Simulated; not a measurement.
Valence configurations of Lr II (all share [Rn]). Calculated with a radial shooting solver on a logarithmic mesh with Libxc functionals: Dirac Kohn-Sham, BLYP, spin-unpolarised, spherical densities, point nucleus; open shells fill j = l - 1/2 first. Energies are relative to 5f14 7s2; eigenvalues in eV.

| valence | E (eV) | e(5f5/2) | e(5f7/2) | e(6d3/2) | e(7p1/2) | e(7s1/2) |
|---|---|---|---|---|---|---|
| 5f14 7s2 | 0.000 | -20.616 | -17.964 | - | - | -11.445 |
| 5f14 7s1.5 7p0.5 | 2.175 | -21.228 | -18.574 | - | -7.417 | -11.802 |
| 5f14 6d1 7s1 | 3.064 | -19.215 | -16.567 | -7.707 | - | -10.900 |
| 5f13 6d1 7s2 | 11.211 | -25.651 | -22.887 | -9.891 | - | -12.170 |
| 5f13 7s2 7p1 | 14.016 | -28.570 | -25.798 | - | -8.529 | -13.485 |
| 5f12 6d2 7s1.5 7p0.5 | 28.473 | -31.252 | -28.376 | -11.604 | -8.168 | -13.092 |
| 5f12 6d3 7s0.5 7p0.5 | 30.172 | -29.526 | -26.654 | -10.556 | -7.745 | -12.459 |
| 5f12 7s2 7p2 | 34.656 | -36.768 | -33.876 | - | -9.814 | -15.380 |
| 5f11 6d3 7s1.5 7p0.5 | 47.108 | -36.320 | -33.333 | -12.819 | -8.441 | -13.590 |
| 5f11 6d2 7s1.5 7p1.5 | 52.036 | -39.374 | -36.379 | -14.891 | -9.403 | -14.909 |

NIST lists [Rn] 5f14 7s2 as the ground configuration; this level of theory agrees among the configurations tried. The energies are those of spherical spin-averaged densities, not of single terms.

Timing: 10 timed runs behind this needed 0.29 to 0.33 s of wall time each (median 0.32 s), on one thread (processor not recorded).
